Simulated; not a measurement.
Species: Er4+. Configuration: [Xe] 4f10. Method: scalar-relativistic Kohn-Sham, r2SCAN, spin-polarised, spherical densities, finite nucleus; open shells are filled with parallel spins first (spin-orbit coupling, left out, can overturn this in heavy ions); meta-GGA in the generalised Kohn-Sham scheme; Fermi nuclear charge, rms radius 5.2516 fm; computed with a radial shooting solver on a logarithmic mesh with Libxc functionals.

Unscreened Slater integrals over Kohn-Sham orbitals (eV). They are taken over the spin-up orbitals.

| integral | value |
|---|---|
| F0(4f,4f) | 34.970 |
| F2(4f,4f) | 16.738 |
| F4(4f,4f) | 10.524 |
| F6(4f,4f) | 7.5781 |
| F0(4f,5p) | 21.546 |
| F2(4f,5p) | 7.2721 |
| G2(4f,5p) | 3.4911 |
| G4(4f,5p) | 2.7654 |
| F0(4f,5s) | 23.938 |
| G3(4f,5s) | 4.1467 |
| F0(5p,5p) | 17.864 |
| F2(5p,5p) | 9.6961 |
| F0(5p,5s) | 18.968 |
| G1(5p,5s) | 12.781 |
| F0(5s,5s) | 20.382 |

Derived for the open shells (J is the average intra-shell exchange parameter used in DFT+U). 4f: F4/F2 = 0.629, F6/F2 = 0.453, J = (286 F2 + 195 F4 + 250 F6)/6435 = 1.357 eV.

The calculation behind this needed 0.19 s (wall time) on one thread (processor not recorded).
